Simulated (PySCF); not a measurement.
O2Ti, charge +1, doublet (typed; the unrestricted solution is spin-contaminated), geometry from GFN2-xTB (such geometries of metal compounds can be far from the true shape) (the multiplicity is a formal guess).

The PySCF input:
```python
from pyscf import gto, scf, dft

mol = gto.M(
    atom='''
Ti    0.301376    0.057665    0.361041
O     0.504710    0.081928   -1.289394
O    -1.333495   -0.240506    0.296531
''',
    basis='cc-pvtz',
    charge=1,
    spin=1,
    verbose=3,
)

mf = dft.UKS(mol)
mf.xc = 'm062x'
mf.kernel()
```

Task: What does this run give for the total energy, HOMO energy, nuclear repulsion energy, <S^2>?

Result: 
The total energy comes out as -999.5419 Eh and the HOMO energy comes out as -17.56 eV. The nuclear repulsion energy is 125.8310 Eh and the <S^2> is 0.883.

These values belong to the state on which the SCF converged, which isn't shown to be the lowest.
